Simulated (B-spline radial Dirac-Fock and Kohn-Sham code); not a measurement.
## Ac: scattering cross sections and density moments

System: the Ac atom in the configuration 1s2 2s2 2p6 3s2 3p6 3d10 4s2 4p6 4d10 4f14 5s2 5p6 5d10 6s2 6p6 6d1 7s2.

These are calculated numbers from a radial B-spline solver; the model is Dirac-Fock orbitals of the configuration average with a finite nucleus.

| Quantity | Value |
| --- | --- |
| Sum of ⟨r⟩ | 58.74 bohr |
| Sum of ⟨r²⟩ | 116.5 bohr² |
| Sum of ⟨1/r⟩ | 741.44 per bohr |
| Langevin diamagnetic susceptibility | -92.2 × 10⁻⁶ cm³/mol |
| Lamb shielding (α²/3)Σ⟨1/r⟩ | 13160 ppm |

Coherent scattering is the Thomson cross section weighted by f₀², without anomalous dispersion; incoherent scattering is Klein-Nishina weighted by S. The Lamb formula is the non-relativistic shielding expression. Electron correlation is left out.

```tsv
hν (keV)	coherent (b)	incoherent (b)	incoherent per electron (b)
1	4998	1.763	0.0198
2	4516	4.050	0.0455
5	3260	10.01	0.113
8.0478	2414	14.55	0.163
10	2026	16.99	0.191
17.4793	1153	23.86	0.268
20	980.5	25.48	0.286
30	577.1	30.19	0.339
50	278.6	34.88	0.392
100	91.07	36.61	0.411
200	27.11	33.28	0.374
500	5.011	25.03	0.281
1000	1.320	18.58	0.209
```

Incoherent scattering overtakes coherent scattering between 100 and 200 keV.
